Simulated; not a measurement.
`BN([SiH2][SiH3])[SiH2]Cl` + `CC[SeH]` → `B[Se]CC` + `[SiH3][SiH2]N[SiH2]Cl`  (ligand exchange at a B–N bond)

Calculated with an electronic-structure code (gas phase, PBE0-D4/def2-TZVP geometries, no zero-point term in ΔE). CCSD(T)/CBS is the MP2 limit (def2-TZVPP, def2-QZVPP) plus CCSD(T) − MP2 in def2-TZVPP, frozen cores. Functionals use def2-TZVPP. For Se outer-core shells are correlated without core-valence functions, which leaves a few kJ/mol of doubt a bond. Scalar relativity is left out up to krypton. One conformer a species, not always the lowest.

`BN([SiH2][SiH3])[SiH2]Cl`:

```xyz
15

B     1.853   -0.240    0.620
N     0.855    0.286   -0.229
Si   -0.397   -0.806   -0.840
Si   -1.923   -1.353    0.847
Si    0.818    1.972   -0.631
Cl   -0.916    2.807    0.096
H     1.845   -1.413    0.876
H     2.696    0.479    1.075
H    -1.087   -0.091   -1.950
H     0.257   -2.020   -1.391
H    -2.923   -2.323    0.325
H    -1.202   -1.971    1.992
H    -2.625   -0.131    1.317
H     0.781    2.152   -2.099
H     1.968    2.653   -0.006
```

`CC[SeH]`:

Z-matrix (Å, degrees):
```
C
C 1 1.512
H 1 1.091 2 111.2
H 1 1.095 2 110.4 3 120.3
H 1 1.092 2 111.2 3 -120.1
Se 2 1.958 1 114.0 3 57.4
H 2 1.090 1 112.1 3 -179.9
H 2 1.092 1 111.4 3 -59.4
H 6 1.469 2 95.0 1 63.4
```

`B[Se]CC`:

```xyz
11

B    -2.079    0.526   -0.545
Se   -1.266   -1.070    0.048
C     0.629   -0.702   -0.311
C     1.278    0.123    0.777
H    -1.416    1.401   -1.014
H    -3.263    0.601   -0.431
H     1.098   -1.682   -0.408
H     0.671   -0.207   -1.280
H     2.339    0.274    0.556
H     1.203   -0.368    1.749
H     0.806    1.104    0.859
```

`[SiH3][SiH2]N[SiH2]Cl`:

```xyz
13

Si    1.180    1.252    1.044
Si   -0.663   -0.183    1.222
N    -1.173   -0.735   -0.348
Si   -0.313   -0.633   -1.818
Cl    1.098   -2.120   -2.051
H     0.838    2.494    0.302
H     1.582    1.619    2.430
H     2.326    0.584    0.373
H    -1.789    0.528    1.890
H    -0.295   -1.327    2.105
H    -1.972   -1.355   -0.353
H     0.431    0.645   -1.840
H    -1.252   -0.770   -2.954
```

```csv
level,ΔE (kcal/mol)
ωB97X-V,6.0
HF/def2-QZVPP,7.8
```

What does CCSD(T)/CBS give? (Best estimate.)

Computed: +5.0 kcal/mol. The listed levels differ from it by 1.0, 2.8 kcal/mol.

Largest T1 diagnostic among the species: 0.012.

From PBE to PBE0 (25 % exact exchange), in def2-TZVPP and without D4, ΔE moves by +0.8 kcal/mol. In def2-TZVPP, CCSD(T) changes the Hartree–Fock value by −1.9 kcal/mol (the triples alone add −0.4 kcal/mol) and MP2 changes it by −2.3 kcal/mol.

CCSD(T)/CBS has its own doubt, a few kJ/mol and more with outer-core shells, so smaller differences from it don't rank the levels.

Wall-clock times of runs on species here (9 to 15 atoms): PBE0-D4/def2-TZVPP single point (4 runs), 2.6 to 8 s each on 2 to 4 threads, plus one NVIDIA H100 GPU for one of the runs; MP2/def2-QZVPP single point (4 runs), 9.5 to 43 s each on 2 to 4 threads, plus one NVIDIA H100 GPU for one of the runs; PBE0-D4/def2-TZVP relaxation (4 runs), 22 s to 1.9 min each on 2 to 4 threads, plus one NVIDIA H100 GPU for one of the runs; PBE0-D4/def2-TZVP vibrational analysis (2 runs), 2.3 to 6.3 min each on 2 to 4 threads. They ran on AMD EPYC 7R13 or Arm Neoverse V2 (where recorded). Some hosts and some GPUs were shared, so the times are rough. The program was a development build.
